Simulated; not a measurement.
`F[SiH2][TeH]` + `C#CC` → `C#CC[TeH]` + `F[SiH3]`  (formal exchange of groups at a Te–Si bond)

Isolated molecules relaxed with PBE0-D4/def2-TZVP; ΔE leaves out vibrations. CCSD(T)/CBS adds triple-zeta CCSD(T) − MP2 to the extrapolated MP2 energy (def2 sets, frozen cores). This one scheme is used for every species. Functionals use def2-TZVPP. Elements past krypton have def2 core potentials. For Te outer-core shells are correlated without core-valence functions, which leaves a few kJ/mol of doubt a bond.

```csv
level,ΔE (kJ/mol)
BHLYP-D4,104.1
B2PLYP,100.5
PBE-QIDH,107.6
PBE,108.5
r2SCAN,109.5
BHLYP,104.9
LC-ωPBE,110.7
HF/def2-QZVPP,103.8
```

Task: What does CCSD(T)/CBS give? (Estimate.)

Result: Computed: +100.5 kJ/mol. The listed levels differ from it by 3.6, 0.0, 7.1, 8.0, 9.0, 4.4, 10.2, 3.3 kJ/mol.

Task: What do rigid-rotor, harmonic-oscillator terms from PBE0-D4/def2-TZVP frequencies (298.15 K, 1 bar) make of the CCSD(T)/CBS value? (Estimate.)

Result: The calculation gave: ΔZPE = -6.6 kJ/mol, ΔH = +93.4 kJ/mol, ΔS = 0 J/(mol·K), ΔG = +93.3 kJ/mol.

Largest T1 diagnostic among the species: 0.011.

From BLYP to BHLYP (50 % exact exchange), in def2-TZVPP and without D4, ΔE moves by +5.6 kJ/mol. In def2-TZVPP, CCSD(T) changes the Hartree–Fock value by −7.8 kJ/mol (the triples alone add −1.6 kJ/mol) and MP2 changes it by −7.9 kJ/mol. Leaving LDA and LC-ωPBE aside and taking each functional with its dispersion term where it has one, the values, not all of them listed here, spread over 16.0 kJ/mol, from BLYP-D4 to r2SCAN0-D4. LDA lies +3.4 kJ/mol from PBE without D4.

CCSD(T)/CBS has its own doubt, a few kJ/mol and more with outer-core shells, so smaller differences from it don't rank the levels.

Wall times of runs on species here (5 to 8 atoms): BLYP-D4/def2-TZVPP single point (4 runs), 0.55 to 2.3 s each on 2 to 4 threads; LC-wPBE/def2-TZVPP single point (3 runs), 0.75 to 2.6 s each on 2 to 4 threads; CCSD(T)/def2-QZVPP single point, 13 s on 2 threads; PBE0-D4/def2-TZVP vibrational analysis (4 runs), 7.5 s to 1.9 min each on 2 to 4 threads. They ran on Arm Neoverse V1 or Arm Neoverse V2 (where recorded). Some hosts were shared, and the program was a development build.
